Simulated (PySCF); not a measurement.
Job file and geometry (Å, from PBE0-D3(BJ)/def2-SVP) of an NMR shielding run on SMILES O=[Te](Cl)Cl, Cl2OTe, GIAO B3LYP/pcSseg-1 Te:def2-TZVP NMR shielding, core potentials past Kr, else non-relativistic, gas phase in PySCF; density fitting, a coarse starting grid and PySCF grid level 2 are the driver's defaults:

```
{"job": {"kind": "nmr", "xc": "B3LYP", "basis": {"default": "pcSseg-1", "Te": "def2-TZVP"}, "pop": false}, "charge": 0, "multiplicity": 1}
Te     0.164998     0.000251     0.734824
O      1.799135    -0.017655    -0.013452
Cl    -0.965103     1.782038    -0.364379
Cl    -0.999030    -1.764634    -0.356993
```

**Question.** What does the program print?

**Answer.** 
```
coarse grid: 25840 points
cycle   1  E = -1260.6175047025  dE = -3.829e+01  |g| = 3.886e+00  |ddm| = 2.769e+01
cycle   2  E = -1249.2951987836  dE =  1.132e+01  |g| = 6.568e+00  |ddm| = 1.642e+01
cycle   3  E = -1262.2387390897  dE = -1.294e+01  |g| = 2.773e+00  |ddm| = 1.401e+01
cycle   4  E = -1263.2355214392  dE = -9.968e-01  |g| = 1.593e+00  |ddm| = 3.009e+00
cycle   5  E = -1263.7013327560  dE = -4.658e-01  |g| = 4.265e-01  |ddm| = 1.310e+00
cycle   6  E = -1263.7319835919  dE = -3.065e-02  |g| = 2.377e-01  |ddm| = 5.614e-01
cycle   7  E = -1263.7432948985  dE = -1.131e-02  |g| = 3.060e-02  |ddm| = 1.614e-01
cycle   8  E = -1263.7434943145  dE = -1.994e-04  |g| = 5.778e-03  |ddm| = 2.972e-02
cycle   9  E = -1263.7435027148  dE = -8.400e-06  |g| = 1.973e-03  |ddm| = 7.804e-03
final grid: 48744 points
cycle  10  E = -1263.7434822317  dE =  4.727e-06  |g| = 4.987e-03  |ddm| = 5.913e-03
cycle  11  E = -1263.7434279906  dE =  5.424e-05  |g| = 1.665e-02  |ddm| = 1.654e-02
cycle  12  E = -1263.7434874791  dE = -5.949e-05  |g| = 1.506e-03  |ddm| = 1.230e-02
cycle  13  E = -1263.7434880239  dE = -5.448e-07  |g| = 1.658e-04  |ddm| = 1.659e-03
cycle  14  E = -1263.7434880290  dE = -5.110e-09  |g| = 1.960e-05  |ddm| = 1.894e-04
cycle  15  E = -1263.7434880291  dE = -7.412e-11  |g| = 5.567e-06  |ddm| = 1.937e-05
converged SCF energy = -1263.7434880291

GIAO shielding tensors (ppm)
atom      isotropic    diamagn.    paramagn.     s11        s22        s33       span
  0 Te         nan         nan         nan        nan        nan        nan        nan
  1 O     -256.655     397.904    -654.559   -386.781   -270.814   -112.370    274.411
  2 Cl     439.738    1147.293    -707.555    105.538    316.932    896.744    791.205
  3 Cl     439.300    1147.293    -707.992    104.956    315.967    896.978    792.022
```

**Question.** Turn these shieldings into chemical shifts. Chemical shifts δ = σref − σ; ¹⁷O (σref 334.04) against H2O; HCl for ³⁵Cl (σref 930.46), all at this level.

**Answer.** Averaging equivalent atoms: O 1: 590.7; Cl 2/3: 491 ppm. No reference was computed at this level for Te. Unscaled 17O shifts of doubly bonded oxygen tend to come out too high, by tens of ppm or more. Experimental scales use liquid or dissolved standards, which lie at an offset from isolated H2O (liquid H2O: subtract about 36 ppm).

Te is described by an effective core potential, so it has no shielding of its own here; spin–orbit effects on the atoms bonded to it, which can be large, are absent, and the values of these neighbours are rough.

Size and cost of the density-fitted run: 115 basis functions, 6 s wall time on 1 thread of an Arm Neoverse V1, shared host.
